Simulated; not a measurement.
All-electron atom: the protactinium ion Pa79+ in [Ne] 3s2.

All-electron calculation, scalar-relativistic Kohn-Sham, SCAN, spin-polarised, spherical densities, finite nucleus; meta-GGA in the generalised Kohn-Sham scheme; Fermi nuclear charge, rms radius 5.6995 fm. Program: a radial shooting solver on a logarithmic mesh with Libxc functionals.

Energy parts (hartree):
total: -18508.8444
kinetic: 22824.2940
electron-nucleus: -42372.4284
Hartree: 1231.0147
exchange-correlation: -191.7247

Orbitals (lengths in bohr, moments of r in powers of bohr; <r^-3> diverges for s and p1/2):
orbital  occ.  eigenvalue (hartree)  <r^-3>
1s          2             -4440.214       -
2s          2             -1047.171       -
2p          6             -920.0249   46750
3s          2             -427.6488       -

The highest occupied level is 3s at -11636.9 eV. The density falls to 0.001 e/bohr^3 at r = 0.41 bohr.

Cost: the calculation behind this took 0.09 s of wall time on one thread (processor not recorded).
